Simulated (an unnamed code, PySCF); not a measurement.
Al(H)(NCO)(OMe) (C₂H₄AlNO₂), SMILES C[O][AlH][N]=C=O. Atoms are numbered in the order given.

```xyz
10

Al    -1.0520     0.5930     0.0000
H     -2.6049     0.7849     0.0000
N     -0.3132    -1.0259     0.0000
C      0.1717    -2.1247     0.0000
O      0.6439    -3.1935     0.0000
O     -0.0536     1.9500     0.0000
C      1.2916     2.2972     0.0000
H      1.5344     2.9047    -0.8893
H      1.9612     1.4173     0.0000
H      1.5344     2.9047     0.8893
```

Coordinates come from a PBE0-D3(BJ)/def2-SVP optimisation. The structure was generated by enumeration; whether it is a known compound was not checked. Other conformers were not sampled.

Two levels are set side by side: PBE-D3(BJ)/def2-SVP (unnamed code) and PBE0-D3(BJ)/def2-SVP (unnamed code). Each level has its own optimised geometry; the coordinates shown are those of the second. Frequencies come from the Hessian of PySCF at each geometry. Differences are taken from unrounded values.

```
quantity                            PBE0-D3(BJ)
----------------------------------  -----------
mean bond length (Å)                      1.345
bond Al1–N3 (Å)                           1.780
bond Al1–O6 (Å)                           1.685
bond N3–C4 (Å)                            1.201
bond C4–O5 (Å)                            1.168
bond O6–C7 (Å)                            1.389
bond Al1–H2 (Å)                           1.565
bond C7–H8 (Å)                            1.104
bond C7–H9 (Å)                            1.106
bond C7–H10 (Å)                           1.104
highest harmonic wavenumber (cm⁻¹)         3105
mean harmonic wavenumber (cm⁻¹)            1161
zero-point energy (kcal/mol)              39.85
```

Question: What does PBE-D3(BJ) give, and how far is it from PBE0-D3(BJ)? (Estimate from the structure and the level; the computed values follow.)

Answer: 
| quantity | PBE-D3(BJ) | PBE-D3(BJ) minus PBE0-D3(BJ) |
|---|---|---|
| mean bond length (Å) | 1.356 | 0.012 |
| bond Al1–N3 (Å) | 1.790 | 0.010 |
| bond Al1–O6 (Å) | 1.703 | 0.018 |
| bond N3–C4 (Å) | 1.213 | 0.012 |
| bond C4–O5 (Å) | 1.183 | 0.014 |
| bond O6–C7 (Å) | 1.404 | 0.014 |
| bond Al1–H2 (Å) | 1.574 | 0.010 |
| bond C7–H8 (Å) | 1.113 | 0.009 |
| bond C7–H9 (Å) | 1.115 | 0.009 |
| bond C7–H10 (Å) | 1.113 | 0.009 |
| highest harmonic wavenumber (cm⁻¹) | 3004 | -101 |
| mean harmonic wavenumber (cm⁻¹) | 1119 | -42 |
| zero-point energy (kcal/mol) | 38.39 | -1.45 |

Exact exchange shortens and stiffens bonds; PBE has none. Differences between two approximate levels are no errors against the true value.
